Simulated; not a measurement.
All-electron atom: Ge4+ in [Ar] 3d10.

All-electron calculation, scalar-relativistic Kohn-Sham, RPBE, spin-unpolarised, spherical densities, finite nucleus; Fermi nuclear charge, rms radius 4.0742 fm. Program: a radial shooting solver on a logarithmic mesh with Libxc functionals.

Energy parts (eV):
| part | energy |
|---|---|
| total | -57014.418 |
| kinetic | 58049.414 |
| electron-nucleus | -136018.772 |
| Hartree | 23093.316 |
| exchange-correlation | -2138.375 |

Orbitals (lengths in bohr, moments of r in powers of bohr; r(max) is where P^2 peaks; r(90%) holds 90 % of the orbital's charge):
orbital  occ.  eigenvalue (eV)   r(max)  r(90%)   <1/r>      <r>
1s          2        -11012.29  0.03072  0.0840   32.39  0.04699
2s          2        -1421.127   0.1760   0.325   7.109   0.2100
2p          6        -1247.839   0.1412   0.300   6.968   0.1837
3s          2        -217.6961   0.5425   0.932   2.284   0.6236
3p          6        -164.7008   0.5433   0.991   2.132   0.6455
3d         10         -77.9262   0.5035    1.20   1.805   0.7168
4s          0         -52.3190    1.587    2.57  0.7436    1.772
4p          0         -41.0701    1.800    2.92  0.6495    2.006

The highest occupied level is 3d at -77.926 eV. Summed over all electrons, <r^2> = 10.66 bohr^2, which gives a Langevin (diamagnetic) susceptibility term of -8.45 x 10^-6 cm^3/mol. The electron density at the nucleus is 3.208e+04 e/bohr^3 (large components only). The density falls to 0.001 e/bohr^3 at r = 2.36 bohr.

The calculation behind this needed 0.06 s (wall time) on one thread (processor not recorded).
